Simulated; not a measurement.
## CH3B2Cl: where a starting geometry ends

The starting geometry of this gas-phase singlet was optimised with GFN2-xTB; its bonds are those of `B=CBCl`.

```yaml
atoms:
  - { symbol: C, position_ang: [-1.9258, 0.2566, 0.0837] }
  - { symbol: B, position_ang: [-1.3564, 1.3166, 1.0313] }
  - { symbol: B, position_ang: [-1.2842, -0.9376, -0.2226] }
  - { symbol: Cl, position_ang: [-2.2356, 2.7561, 1.3391] }
  - { symbol: H, position_ang: [-0.3220, 1.1902, 1.5708] }
  - { symbol: H, position_ang: [-0.7049, -1.9036, -0.4341] }
  - { symbol: H, position_ang: [-2.8888, 0.5192, -0.3376] }
```

Question: Predict what becomes of its bonds when it is optimised with PBE0-D3(BJ)/pcseg-1.

Answer: New bonds form, giving a structure with H5 bridging B3 and B2, given below by its coordinates. Distances that change by over a tenth: B2–H5 (1.17 → 1.33 Å). Contacts that close: B2–B3 (2.58 → 1.72 Å), B3–H5 (2.94 → 1.34 Å).

The energy falls by 0.70 eV over 16 steps:

| step | E − E(last) (eV) |
| --- | --- |
| 1 | 0.699 |
| 3 | 0.595 |
| 4 | 0.587 |
| 6 | 0.540 |
| 8 | 0.407 |
| 9 | 0.185 |
| 11 | 0.014 |
| 13 | 0.001 |
| 14 | 0.000 |
| 16 | 0.000 |

Final geometry (Å):

```json
{"atom": "C", "x (Å)": "-2.3268", "y (Å)": "0.3233", "z (Å)": "-0.1231"}
{"atom": "B", "x (Å)": "-1.6234", "y (Å)": "1.1697", "z (Å)": "0.7905"}
{"atom": "B", "x (Å)": "-1.1077", "y (Å)": "-0.3647", "z (Å)": "0.2116"}
{"atom": "Cl", "x (Å)": "-1.5525", "y (Å)": "2.6627", "z (Å)": "1.6983"}
{"atom": "H", "x (Å)": "-0.5122", "y (Å)": "0.4807", "z (Å)": "1.0597"}
{"atom": "H", "x (Å)": "-0.3733", "y (Å)": "-1.2977", "z (Å)": "0.1128"}
{"atom": "H", "x (Å)": "-3.2217", "y (Å)": "0.2235", "z (Å)": "-0.7192"}
```

Frequencies at the end are all real (lowest 286 cm⁻¹). Run with an electronic-structure code, 89 s on 1 thread of Intel(R) Xeon(R) Processor @ 2.50GHz (Skylake/Cascade Lake), with other jobs on the host.
